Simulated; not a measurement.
Db3+, configuration [Rn] 5f14 6d1 7p1 (not the ground configuration).

All-electron calculation, scalar-relativistic Kohn-Sham, PBE, spin-polarised, spherical densities, point nucleus; open shells are filled with parallel spins first (spin-orbit coupling, left out, can overturn this in heavy ions). Program: a radial shooting solver on a logarithmic mesh with Libxc functionals.

Energy parts (hartree):
part                        energy
total                  -39517.5600
kinetic                 50226.8029
electron-nucleus      -103378.4079
Hartree                 14237.3928
exchange-correlation     -603.3478

Orbitals (lengths in bohr, moments of r in powers of bohr):
\begin{tabular}{lrrrrr}
orbital & occ. & eigenvalue (hartree) & <r^4> & <1/r> & <r^2> \\ \hline
1s up & 1 & -5968.393 & 9.180e-08 & 162.0 & 0.0001741 \\
1s down & 1 & -5968.393 & 9.180e-08 & 162.0 & 0.0001741 \\
2s up & 1 & -1178.857 & 0.00001169 & 38.15 & 0.002557 \\
2s down & 1 & -1178.856 & 0.00001169 & 38.15 & 0.002557 \\
2p up & 3 & -919.8390 & 0.00001276 & 28.72 & 0.002515 \\
2p down & 3 & -919.8379 & 0.00001276 & 28.72 & 0.002515 \\
3s up & 1 & -310.5892 & 0.0004134 & 13.77 & 0.01651 \\
3s down & 1 & -310.5889 & 0.0004134 & 13.77 & 0.01651 \\
3p up & 3 & -240.8540 & 0.0005657 & 11.20 & 0.01901 \\
3p down & 3 & -240.8537 & 0.0005657 & 11.20 & 0.01901 \\
3d up & 5 & -193.4346 & 0.0004479 & 10.19 & 0.01607 \\
3d down & 5 & -193.4339 & 0.0004479 & 10.19 & 0.01607 \\
4s up & 1 & -86.00491 & 0.007868 & 6.024 & 0.07432 \\
4s down & 1 & -86.00398 & 0.007867 & 6.024 & 0.07432 \\
4p up & 3 & -63.41793 & 0.01204 & 5.038 & 0.09125 \\
4p down & 3 & -63.41705 & 0.01204 & 5.038 & 0.09125 \\
4d up & 5 & -45.34369 & 0.01469 & 4.531 & 0.09843 \\
4d down & 5 & -45.34267 & 0.01469 & 4.531 & 0.09842 \\
4f up & 7 & -27.66942 & 0.01414 & 4.186 & 0.09106 \\
4f down & 7 & -27.66849 & 0.01414 & 4.186 & 0.09106 \\
5s up & 1 & -21.49092 & 0.1216 & 2.815 & 0.2957 \\
5s down & 1 & -21.48876 & 0.1216 & 2.815 & 0.2957 \\
5p up & 3 & -14.15106 & 0.2153 & 2.345 & 0.3900 \\
5p down & 3 & -14.14931 & 0.2153 & 2.345 & 0.3900 \\
5d up & 5 & -7.80299 & 0.3974 & 1.982 & 0.5166 \\
5d down & 5 & -7.80111 & 0.3968 & 1.982 & 0.5163 \\
6s up & 1 & -4.24941 & 2.635 & 1.214 & 1.361 \\
6s down & 1 & -4.23659 & 2.606 & 1.218 & 1.355 \\
6p up & 3 & -2.48667 & 6.883 & 0.9318 & 2.166 \\
6p down & 3 & -2.46154 & 6.740 & 0.9367 & 2.145 \\
5f up & 7 & -2.00668 & 1.694 & 1.468 & 0.9515 \\
5f down & 7 & -1.99978 & 1.649 & 1.472 & 0.9425 \\
6d up & 1 & -1.12430 & 33.58 & 0.6259 & 4.614 \\
6d down & 0 & -1.08156 & 31.65 & 0.6336 & 4.498 \\
7p up & 1 & -0.79085 & 206.2 & 0.3795 & 12.15 \\
\end{tabular}

The highest occupied level is 7p up at -21.520 eV. The configuration is held as typed, so some empty levels lie below it. Spin moment in Bohr magnetons: 2. Summed over all electrons, <r^2> = 57.05 bohr^2, which gives a Langevin (diamagnetic) susceptibility term of -45.2 x 10^-6 cm^3/mol. The density falls to 0.001 e/bohr^3 at r = 4.28 bohr.

The run behind this took 0.59 s of wall time on one thread (processor not recorded).
